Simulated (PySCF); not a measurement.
Dipole moment of molecules with a metal or metalloid centre, at PBE and at PBE0.

Values in D, from PySCF. Where two bases are given, the first is that of PBE. PBE0 is a level with its own limits.

```tsv
system	basis	PBE	PBE0	PBE − PBE0
Ga(Vi)(OEt)2 singlet	def2-SVP	0.97	1.07	-0.10
Ge(Br)(Vi)3 singlet	def2-SVP	2.39	2.56	-0.17
Si(Me)2(Et)(OMe) singlet	def2-SVP	0.97	1.08	-0.10
In(F)(OH)(NH2) singlet	def2-TZVP	2.12	2.18	-0.05
Si(H)2(OMe)(OEt) singlet	def2-TZVP	1.16	1.21	-0.06
Si(CF3)2(F)(Me) singlet	def2-TZVP	2.60	2.79	-0.18
Sn(H)(OSiH3)3 singlet	def2-SVP	0.22	0.24	-0.03
Si(H)2(Et)(OH) singlet	def2-TZVP	1.58	1.62	-0.04
C[Si](C)(C)[Si](C)(O)O singlet	def2-SVP	1.87	2.10	-0.22
Al(SeH)3 singlet	def2-TZVP	1.02	1.12	-0.10
Ga(F)2(Ph) singlet	def2-TZVP	4.12	4.21	-0.09
CB(C)S[Si](C)(C)O singlet	def2-SVP	1.68	1.77	-0.10
CB(C)C#CB(O)O singlet	def2-TZVP	1.42	1.46	-0.04
B(CCH)(Me)(OH) singlet	def2-TZVP	1.34	1.41	-0.07
Ge(OMe)(OEt)(NH2)2 singlet	def2-SVP	1.08	1.18	-0.11
Se(H)(Et) singlet	def2-TZVP	1.53	1.59	-0.06
Si(H)(OH)(OMe)(NH2) singlet	def2-TZVP	0.73	0.72	0.01
In(H)(Br)2 singlet	def2-TZVP	2.07	2.22	-0.16
Be(iPr)(OSiH3) singlet	def2-TZVP	0.29	0.27	0.02
Al(F)(H)(nBu) singlet	def2-TZVP	1.74	1.80	-0.06
disilazane singlet	def2-TZVP	0.94	0.94	0.00
V(F)5 singlet	def2-TZVP	0.00	0.00	0.00
Mg(OSiH3)2 singlet	def2-TZVP	0.01	0.01	0.00
Bi(Cl)(Et)2 singlet	def2-TZVP	3.46	3.67	-0.21
```

### Question
What do these rows say about the size and sign of the difference from PBE0?

### Answer
The mean difference from PBE0 is -0.08 D (median -0.07) and the mean absolute one 0.08 D (median 0.07); PBE lies above in 2 and below in 22 of 24 cases. It is closest for disilazane singlet (0.00), V(F)5 singlet (0.00), Mg(OSiH3)2 singlet (0.00) and furthest off for C[Si](C)(C)[Si](C)(O)O singlet (-0.22), Bi(Cl)(Et)2 singlet (-0.21), Si(CF3)2(F)(Me) singlet (-0.18).
